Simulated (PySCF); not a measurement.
Isomers of C5H10O2.

All values: CAM-B3LYP/def2-SVPD (PySCF) at GFN2-xTB geometries, gas phase, one conformer each. Core orbitals are frozen in the response; Δα² is half the sum of the squared differences of the principal polarisabilities.

(1) Rank by dipole moment, lowest first.
A. `[CH3:1][O:2][CH2:3][CH2:4][CH2:5][CH:6]=[O:7]` with C1–O2–C3–C4 178°, O2–C3–C4–C5 -61°, C3–C4–C5–C6 -73°, C4–C5–C6–O7 -3°
B. `[CH3:1][C:2]([CH3:3])([CH3:4])[C:5](=[O:6])[OH:7]` with C2–C5–O7–H 180°
C. `[CH3:1][CH:2]([CH3:3])[CH2:4][C:5](=[O:6])[OH:7]` with C1–C2–C4–C5 71°, C2–C4–C5–O6 17°, C4–C5–O7–H -178°
D. `[CH3:1][O:2][CH2:3][O:4][CH:5]1[CH2:6][CH2:7]1` with C1–O2–C3–O4 -67°, O2–C3–O4–C5 -68°, C3–O4–C5–C6 -87°

(2) Rank by HOMO energy, lowest first.
A. `[CH3:1][O:2][CH2:3][O:4][CH:5]1[CH2:6][CH2:7]1` with C1–O2–C3–O4 -67°, O2–C3–O4–C5 -68°, C3–O4–C5–C6 -87°
B. `[CH3:1][CH2:2][CH2:3][CH2:4][C:5](=[O:6])[OH:7]` with C1–C2–C3–C4 179°, C2–C3–C4–C5 -178°, C3–C4–C5–O6 4°, C4–C5–O7–H -179°
C. `[CH3:1][O:2][CH2:3][CH2:4][CH2:5][CH:6]=[O:7]` with C1–O2–C3–C4 178°, O2–C3–C4–C5 -61°, C3–C4–C5–C6 -73°, C4–C5–C6–O7 -3°
D. `[CH3:1][C:2]([CH3:3])([CH3:4])[C:5](=[O:6])[OH:7]` with C2–C5–O7–H 180°

## Answers

(1) D (0.20 D), C (1.53 D), A (1.70 D), B (1.86 D).

(2) B (-9.67 eV), D (-9.47 eV), A (-8.97 eV), C (-8.83 eV).

All values together:

```csv
SMILES,μ (D),HOMO (eV),LUMO (eV),α (Å³),Δα (Å³)
CC(C)CC(=O)O,1.53,-9.68,1.02,10.07,2.34
CCCCC(=O)O,1.71,-9.67,1.05,10.16,3.50
CC(C)(C)C(=O)O,1.86,-9.47,0.95,9.98,1.28
COC(=O)C(C)C,1.87,-9.46,1.19,10.06,2.53
COCOC1CC1,0.20,-8.97,1.44,10.10,2.63
COCCCC=O,1.70,-8.83,0.54,10.15,1.31
```

Conformers: `[CH3:1][CH:2]([CH3:3])[CH2:4][C:5](=[O:6])[OH:7]` with C1–C2–C4–C5 71°, C2–C4–C5–O6 17°, C4–C5–O7–H -178°; `[CH3:1][CH2:2][CH2:3][CH2:4][C:5](=[O:6])[OH:7]` with C1–C2–C3–C4 179°, C2–C3–C4–C5 -178°, C3–C4–C5–O6 4°, C4–C5–O7–H -179°; `[CH3:1][C:2]([CH3:3])([CH3:4])[C:5](=[O:6])[OH:7]` with C2–C5–O7–H 180°; `[CH3:1][O:2][C:3](=[O:4])[CH:5]([CH3:6])[CH3:7]` with C1–O2–C3–O4 -1°, O2–C3–C5–C6 152°; `[CH3:1][O:2][CH2:3][O:4][CH:5]1[CH2:6][CH2:7]1` with C1–O2–C3–O4 -67°, O2–C3–O4–C5 -68°, C3–O4–C5–C6 -87°; `[CH3:1][O:2][CH2:3][CH2:4][CH2:5][CH:6]=[O:7]` with C1–O2–C3–C4 178°, O2–C3–C4–C5 -61°, C3–C4–C5–C6 -73°, C4–C5–C6–O7 -3°.

Timing: 6 timed runs behind this (TDDFT CAM-B3LYP/def2-SVPD; inputs of 17 atoms) needed 54 s to 2.2 min of wall time each (median 66 s), on one thread of Intel Xeon Platinum 8259CL (where recorded). Some hosts were shared, so the times are rough.
